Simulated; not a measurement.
One start relaxed at several levels (unnamed code in def2-TZVP with def2 ECPs; the program runs unrestricted): GeI2, multiplicity 3.

```xyz
3

Ge     0.0104     0.0305     1.0548
I      1.0101    -1.7526    -0.5294
I     -1.0204     1.7220    -0.5255
```
Charge 0, spin multiplicity 3.

Bonds are judged by distance (1.2 times the sum of covalent radii, 1.32 for bridging hydrogen, 1.5 where pieces are held stiffly; atoms across a flat four-ring of two O, N, S or halogen bridges, and doubly bridged s-block atoms, are not joined).

The multiplicity alone is fixed; the levels may sit in different spatial states.

| level | first stationary point | lowering from it (kcal/mol) | final structure | point group | Ge–I bonds (Å) | lowest mode (cm⁻¹) | rough cost (core-s, shared machine) |
|---|---|---|---|---|---|---|---|
| PBE | minimum | 0.0 | same bonds, bent, 122° | C2v | 2.556 | 52 | 200 |
| r2SCAN | minimum | 0.0 | same bonds, bent, 122° | C2v | 2.523 | 58 | 200 |
| B3LYP (VWN5) | minimum | 0.0 | same bonds, bent, 123° | C2v | 2.571 | 53 | 200 |
| PBE0 | minimum | 0.0 | same bonds, bent, 122° | C2v | 2.522 | 57 | 200 |

Spin–orbit coupling is left out, which matters for heavy atoms.
PBE: At this level the state lies 45.9 kcal/mol above the end found at multiplicity 1.
PBE: At the end point <S²> = 2.00.
r2SCAN: At this level the state lies 42.5 kcal/mol above the end found at multiplicity 1.
r2SCAN, B3LYP (VWN5), PBE0: At the end point <S²> = 2.01.
B3LYP (VWN5): At this level the state lies 46.7 kcal/mol above the end found at multiplicity 1.
PBE0: At this level the state lies 43.8 kcal/mol above the end found at multiplicity 1.
